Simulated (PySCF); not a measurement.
How methods differ on the fine-structure interval of Bh⁷²⁺

Bh⁷²⁺ [Ar] 3d10 4s2 4p5 [4p1/2^2 4p3/2^3, M_J = 3/2] → Bh⁷²⁺ [Ar] 3d10 4s2 4p5 [4p1/2^1 4p3/2^4, M_J = 1/2], as a difference of total energies. All numbers are calculated (PySCF 2.14, the two-component X2C-1e Hamiltonian, in an uncontracted even-tempered set (15 s from 15 bohr⁻², ratio 2.8; 14 p from 20 bohr⁻², ratio 2.8; 9 d from 35 bohr⁻², ratio 2.8; 4 f from 83 bohr⁻², ratio 3)). Correlated levels: [Ne] frozen; the 70 highest virtual spinors dropped. "Screened" scales the spin-orbit matrix elements by Boettger's factors to mimic the two-electron term; Breit and QED terms are absent.

```
                    method  fine-structure interval (cm⁻¹)
 GHF (screened spin-orbit)                         5701700
GMP2 (screened spin-orbit)                         5699100
     GHF (bare spin-orbit)                         5847000
```
